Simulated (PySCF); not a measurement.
trigermane (H8Ge3), singlet, at a GFN2-xTB geometry, with bond 8-2 at 2.4 times its length. Base run: PySCF with CASSCF(2,2)/STO-3G.

PySCF was given this input:
```python
from pyscf import gto, scf, mcscf
import numpy

mol = gto.Mole()
mol.atom = '''
    Ge    1.893259    0.792085    0.004534
    Ge    0.160905   -0.834437   -0.121001
    Ge   -2.049266    0.016264    0.112605
    H     3.277461    0.229385   -0.115891
    H     1.794342    1.840368   -1.063979
    H     1.884844    1.557135    1.295045
    H     0.403780   -1.914732    0.909086
    H     0.440814   -2.678980   -3.234165
    H    -2.453624    0.920172   -1.014125
    H    -2.227713    0.842960    1.351787
    H    -3.113375   -1.037482    0.179847
'''
mol.basis = 'sto-3g'
mol.charge = 0
mol.spin = 0
mol.verbose = 4
mol.build()

mf = scf.RHF(mol)
mf.kernel()
mc = mcscf.CASSCF(mf, 2, 2)
mc.fix_spin_(ss=0.0)
mc.kernel()
occ = numpy.linalg.eigvalsh(mc.fcisolver.make_rdm1(mc.ci, mc.ncas, mc.nelecas))[::-1]
ss = mc.fcisolver.spin_square(mc.ci, mc.ncas, mc.nelecas)[0]
print('natural occupations', occ.round(4), ' <S^2>', round(ss, 4))
```

Variants of this job, named by their change:

| change | ΔE vs base (mEh) | natural occupations | <S^2> of the state | core-seconds (rough) |
|---|---|---|---|---|
| base | 0.000 | 1.13 0.87 | 0.00 | 3 |
| fix_spin_ = off | 0.000 | 1.13 0.87 | 0.00 | 3 |
| orbitals = fixed (CASCI) | ___ | ___ | 0.00 | 1 |
| active space = 2 electrons, 3 orbitals | 0.000 | 1.13 0.87 0.00 | 0.00 | 4 |
| correction = SC-NEVPT2 | ___ | 1.13 0.87 | 0.00 | 3 |
| active space = 2 electrons, 4 orbitals | -0.001 | 1.13 0.87 0.00 0.00 | 0.00 | 6 |
| start = MP2 natural orbitals | 0.000 | 1.13 0.87 | 0.00 | 3 |
| active space = 4 electrons, 4 orbitals | ___ | ___ | 0.00 | 20 |
| active space = 4 electrons, 6 orbitals | -8.360 | 1.98 1.13 0.87 0.01 0.00 0.00 | 0.00 | 10 |
| conv_tol = 1e-5 | 0.000 | 1.13 0.87 | 0.00 | 3 |
| active space = 6 electrons, 7 orbitals | -24.532 | 1.99 1.97 1.13 0.86 0.03 0.01 0.00 | 0.00 | 20 |

**Question.** What belongs in the gaps?

**Answer.** 
- orbitals = fixed (CASCI), ΔE vs base (mEh): 5.148
- orbitals = fixed (CASCI), natural occupations: 1.14 0.86
- correction = SC-NEVPT2, ΔE vs base (mEh): -101.6
- active space = 4 electrons, 4 orbitals, ΔE vs base (mEh): -2.077
- active space = 4 electrons, 4 orbitals, natural occupations: 2.00 1.13 0.87 0.00

The run with 4 electrons in 4 orbitals has very likely stopped in a higher local minimum: its added pair stays at 2.00 and 0.00 and gains little energy, while the larger spaces pick up more strongly correlated pairs (occupations 1.98 and 1.97).

Active orbitals are taken around the Fermi level unless the row says otherwise; CASSCF can end in different local minima, and two programs can end on different orbitals. State-averaged rows give the lowest state.
